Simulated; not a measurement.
Reactions of C$_{2}$H$_{5}$BClFO, SMILES `CCOB(F)Cl`.

Computed with an electronic-structure code on PBE0-D4/def2-TZVP structures; ΔE is electronic, products minus reactants. CBS: MP2 limit from def2 TZ/QZ plus the TZ coupled-cluster correction, frozen cores. This one scheme is used for every species, atoms too. Functionals use def2-TZVPP. No spin–orbit coupling; open shells (•) take unrestricted orbitals. Spin–orbit coupling would lower the free atoms: a little for B, C, Cl, F, O. def2 core potentials past Kr. For Br, In, Ti outer-core shells are correlated without core-valence functions, so the limit isn't a true one: a few kJ/mol of doubt a bond, and 10 to 20 or more in all where bonds break to atoms. Scalar relativity is left out up to krypton. Each species was taken in one conformer, which may not be the lowest.

```tsv
reaction	B2PLYP (kJ/mol)
`CCOB(F)Cl` + `[F][Ti]([F])([SH])[Cl]` → `C[S][Ti]([F])([F])[Cl]` + `COB(F)Cl`	20
`CCOB(F)Cl` + `O[SiH2]C(F)F` → `O[SiH2]B(F)Cl` + `CCOC(F)F`	147
`CCOB(F)Cl` + `O[SiH3]` → `FB(Cl)O[SiH3]` + `CCO`	7
`CCOB(F)Cl` + `CCl` → `FB(Cl)CCl` + `CCO`	145
`CCOB(F)Cl` + `CC(C)Cl` → `CCOB(C)F` + `CC(Cl)Cl`	104
`CCOB(F)Cl` + CH₄ → `CCOB(C)F` + HCl	79
`CCOB(F)Cl` + H₂ → `COB(F)Cl` + CH₄	-60
`CCOB(F)Cl` → B• + 2 C• + Cl• + F• + 5 H• + O•	4523
`CCOB(F)Cl` + `[CH3][InH][Br]` → `FB(Cl)Br` + `CC[O][InH][CH3]`	192
`CCOB(F)Cl` + H₂ → `CCOBCl` + H–F	116
```

Problem. Give the CCSD(T)/CBS values in the same order. (Best estimate.)

Solution. Computed: 19, 146, 9, 142, 104, 76, -52, 4557, 186, 112 kJ/mol.

Largest T1 diagnostic: 0.025, for `[F][Ti]([F])([SH])[Cl]`, so its coupled-cluster energy is less sure.

Wall times of runs on species here (2 to 14 atoms): PBE0-D4/def2-TZVPP single point (23 runs), 0.05 to 8.1 s each on 2 to 4 threads, plus one NVIDIA H100 GPU for 3 of the runs; PBE0-D4/def2-TZVP vibrational analysis (21 runs), 0.15 s to 3.7 min each on 2 to 4 threads, plus one NVIDIA H100 GPU for 2 of the runs. They ran on various AMD EPYC, Arm Neoverse and Intel Xeon processors (where recorded). Some hosts and some GPUs were shared with other jobs. The program was a development build.
